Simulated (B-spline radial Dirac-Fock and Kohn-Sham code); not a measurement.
# X-ray scattering factor of Fm⁷³⁺

System: Fm⁷³⁺, configuration 1s2 2s2 2p6 3s2 3p6 3d9.

The run's input, task.json:

```json
{"items": [{
  "Z": 100,
  "q": 73,
  "cfg": [[1, 0, 2], [2, 0, 2], [2, 1, 6], [3, 0, 2], [3, 1, 6], [3, 2, 9]],
  "A": 257,
  "rrms": 5.8852,
  "do": ["scatter"],
  "s": [0.0, 0.06, 0.08, 0.09, 0.12, 0.14, 0.18, 0.22, 0.27, 0.33, 0.41, 0.5, 0.62, 0.76, 0.94, 1.15, 1.42, 1.75, 2.16, 2.66, 3.28, 4.05, 4.99],
  "pz": [0, 0.1, 0.14, 0.21, 0.3, 0.43, 0.61, 0.88, 1.3, 1.8, 2.6, 3.8, 5.4, 7.8, 11.0, 16.0, 23.0, 33.0, 48.0, 69.0, 99.0],
  "hv_scatter": [1000, 2000, 5000, 8047.8, 10000, 20000, 50000, 200000]
}]}
```

Launch: `python xray_run.py task.json out`

Level of theory: configuration-average Dirac-Fock orbitals; a radial atomic solver. f₀ is the Fourier transform of the spherical electron density, S the Waller-Hartree incoherent function, and s = sin θ/λ.

```
s (Å⁻¹)      f₀       S
      0  27.000   0.000
   0.06  26.991   0.008
   0.08  26.985   0.013
   0.09  26.980   0.017
   0.12  26.965   0.030
   0.14  26.953   0.041
   0.18  26.922   0.068
   0.22  26.883   0.101
   0.27  26.825   0.151
   0.33  26.739   0.226
   0.41  26.598   0.347
    0.5  26.405   0.512
   0.62  26.092   0.779
   0.76  25.652   1.153
   0.94  24.975   1.721
   1.15  24.047   2.491
   1.42  22.676   3.608
   1.75  20.811   5.090
   2.16  18.365   6.983
   2.66  15.444   9.197
   3.28  12.267  11.635
   4.05   9.301  14.136
   4.99   7.068  16.532
```

f₀ starts at the number of electrons, 27, and has fallen to half at s ≈ 3.04 Å⁻¹. The sum of ⟨r²⟩ over the electrons is 0.3279 bohr².

Values without a named source are computed, but for edge energies of neutral atoms, which are taken from tables.
